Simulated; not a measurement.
H2AlBF, SMILES `F[B-][AlH2]` (charge -1, multiplicity 3).

Z-matrix (Å, degrees):
```
Al
H 1 1.6121
H 1 1.6303 2 112.38
B 1 2.0569 2 118.79 3 179.97
F 4 1.3557 1 135.72 2 179.96
```
Charge -1, spin multiplicity 3.

**Question.** Give the CASSCF energy and the corrected energy for frozen-core fic-MRCISD+Q@CASSCF(2e,2o)/aug-cc-pVTZ // B3LYP-D3(BJ)/def2-TZVPD.

**Answer.** 
* **CASSCF energy**: -367.2399 Ha
* **corrected energy**: -367.6999 Ha
* **weight of the reference**: 0.893
